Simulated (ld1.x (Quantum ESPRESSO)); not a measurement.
# germanium: ultrasoft pseudisation with PBE, scalar-relativistic reference atom.

```
Element                 : Ge (Z = 32)
Generator               : ld1.x (Quantum ESPRESSO) 7.5
Type                    : ultrasoft
Functional              : PBE
Relativity              : scalar-relativistic
Frozen core             : [Ne]
Valence charge          : 22
Reference configuration : 3s2 3p6 3d10 4s1 4p0 (charge +3)
Partial waves           : 3s (bound): rcut 1.00, rcutus 1.15 bohr; 4s (bound): rcut 1.00, rcutus 1.15 bohr; 3p (bound): rcut 1.15, rcutus 1.30 bohr; 4p (bound, empty): rcut 1.15, rcutus 1.30 bohr; 3d (bound): rcut 1.10, rcutus 1.50 bohr; 3d channel at -3.7 Ry: rcut 1.10, rcutus 1.50 bohr
Local potential         : all-electron potential smoothed inside 1.45 bohr (lloc = -1)
Core correction         : a·sin(br)/r model core, default radius (core density twice the valence density)
Augmentation charge     : PSQ, radius 0.90 bohr
```

All-electron outer shells of the reference configuration (PBE, scalar-relativistic, ld1.x):

| shell | level (eV) | outermost node (bohr) | outermost maximum (bohr) |
| --- | --- | --- | --- |
| 2p | -1232.82 | – | 0.14 |
| 3s | -202.50 | 0.26 | 0.54 |
| 3p | -149.62 | 0.23 | 0.54 |
| 3d | -63.10 | – | 0.50 |
| 4s | -40.46 | 0.76 | 1.62 |
| 4p | -30.07 | 0.81 | 1.86 |

Problem. Does the generator finish with these settings?

Solution. Yes, a potential is produced and its reference levels are reproduced.

Problem. Estimate the cutoffs (Ry, on a coarse ladder) from which the occupation-weighted sum of valence levels, in a spherical-Bessel basis at the reference potential, stays within 10 and 1 mRy of its value at 400 Ry.

Solution. 80 Ry and 140 Ry.

Problem. Does the potential have ghost states?

Solution. No extra level below or beside the all-electron valence levels (s, p, d, f tested).

Problem. Is the overlap operator S = 1 + Σ q|β⟩⟨β| positive definite (Bessel basis up to 400 Ry)?

Solution. Yes: its lowest eigenvalue is 0.12 (s channel).

Problem. Which valence shell sets the plane-wave cutoff?

Solution. 4s: its level needs 90 Ry to come within 1 mRy, against 70 Ry for 3s.

Test run stopped at test 1 of 7 (negative rho).

Timing: the run behind this took 1.5 s on one thread (processor not recorded).
